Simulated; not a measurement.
Input (PBE/def2-TZVPD):

Input:
```yaml
crystal:
  periodic: [false, false, false]
  atoms:
    - {symbol: C, position_ang: [-1.86451500, -0.19305099, -0.30229087]}
    - {symbol: C, position_ang: [-0.56333315, -0.04154812, 0.48026975]}
    - {symbol: C, position_ang: [0.64701013, 0.05136304, -0.42749150]}
    - {symbol: O, position_ang: [1.80978774, 0.19009325, 0.38569311]}
    - {symbol: H, position_ang: [-1.85657416, -1.09701737, -0.91613990]}
    - {symbol: H, position_ang: [-2.02991663, 0.65781071, -0.96765210]}
    - {symbol: H, position_ang: [-2.72100087, -0.25792182, 0.36994247]}
    - {symbol: H, position_ang: [-0.59818899, 0.85497302, 1.10460412]}
    - {symbol: H, position_ang: [-0.42584240, -0.88977339, 1.15582038]}
    - {symbol: H, position_ang: [0.54058237, 0.91196633, -1.10137152]}
    - {symbol: H, position_ang: [0.71473927, -0.85110660, -1.04961729]}
    - {symbol: H, position_ang: [2.58292759, 0.24973953, -0.18405526]}
basis:
  gaussian:
    orbitals: def2-TZVPD
hamiltonian:
  xc: {name: PBE}
total_charge: 1
magnetization: {spin_polarized: true, initial_magnetization: 1}
```

End of the output:

```
WARN dft: RAYON_NUM_THREADS=4 ignored (pool sized by the plan → 4); use --threads N
Functional definition: PBE
integrals: 0.11 GiB planned
1114 factors; their error is unknown
mean field: 1.28 GiB planned
mean field evaluation 1: about -5253.9689 eV, gradient 6.7e1 eV
mean field evaluation 2: about -5197.7643 eV, gradient 1.1e2 eV
mean field evaluation 4: about -5268.3415 eV, gradient 3.5e1 eV
mean field evaluation 8: about -5273.4330 eV, gradient 8.2e0 eV
mean field evaluation 16: about -5273.8532 eV, gradient 2.1e-2 eV
mean field evaluation 32: about -5273.4474 eV, gradient 3.2e0 eV
mean field evaluation 64: about -5272.7955 eV, gradient 4.2e0 eV
mean field -5273.85323669 eV, -193.8105317022 hartree, gradient 5.0e-5 eV, S^2 0.751777; 6 other end points of the search recorded, 0 dependent functions left out
reference -5273.85328168 eV, -193.8105333555 hartree; 17, 16 occupied and 206, 207 virtual orbitals, 1114 factors
Total energy: -5273.85328168 eV, -193.8105333555 hartree
```
